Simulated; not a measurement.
Reactions of C$_{6}$H$_{16}$Ge, SMILES `C[CH2][GeH]([CH2]C)[CH2]C`.

Calculated with an electronic-structure code (gas phase, PBE0-D4/def2-TZVP geometries, no zero-point term in ΔE). CCSD(T)/CBS adds triple-zeta CCSD(T) − MP2 to the extrapolated MP2 energy (def2 sets, frozen cores). This one scheme is used for every species, atoms too. For atomizations the MP2-based limit and the directly extrapolated one differ by several kJ/mol either way, and by 10 to 25 for some Ge, Se and Sn compounds, so smaller differences from it don't rank the levels. DFT in def2-TZVPP. No spin–orbit coupling; open shells (•) take unrestricted orbitals. Spin–orbit coupling would lower the free atoms: a little for C; clearly for Ge. For Ge outer-core shells are correlated without core-valence functions, so the limit isn't a true one: a few kJ/mol of doubt a bond, and 10 to 20 or more in all where bonds break to atoms. Scalar relativity is left out up to krypton. Each species was taken in one conformer, which may not be the lowest.

```tsv
reaction	LDA (SPW92) (kJ/mol)	PBE0-D4 (kJ/mol)	CCSD/CBS(def2) (kJ/mol)
`C[CH2][GeH]([CH2]C)[CH2]C` → `CCCC` + `C[CH2][GeH]`	188	172	165
`C[CH2][GeH]([CH2]C)[CH2]C` → 6 C• + Ge• + 16 H•	9788	8732	8612
`C[CH2][GeH]([CH2]C)[CH2]C` → `C[CH2][Ge][CH2]C` + `CC`	168	150	143
`C[CH2][GeH]([CH2]C)[CH2]C` → `C[CH](C)[GeH2][CH](C)C`	16	27	27
`C[CH2][GeH]([CH2]C)[CH2]C` + `CNC` → `C[CH2][GeH]([CH2]C)[N](C)C` + `CC`	-25	-23	-24
```

Task: Give the CCSD(T)/CBS values in the same order. (An estimate is asked.)

Result: The calculation gave: 172, 8708, 147, 26, -25 kJ/mol.

Largest T1 diagnostic: 0.011, for `C[CH2][GeH]`.

Wall times of runs on species here (8 to 25 atoms): PBE0-D4/def2-TZVPP single point (8 runs), 0.65 to 20 s each on 2 to 4 threads, plus one NVIDIA H100 GPU for 4 of the runs; PBE0-D4/def2-TZVP vibrational analysis (5 runs), 20 s to 3.3 min each on 2 to 4 threads, plus one NVIDIA H100 GPU for one of the runs. They ran on AMD EPYC 7R13 or AMD EPYC 9R45 (where recorded). Some hosts and some GPUs were shared, so the times are rough. The program was a development build.
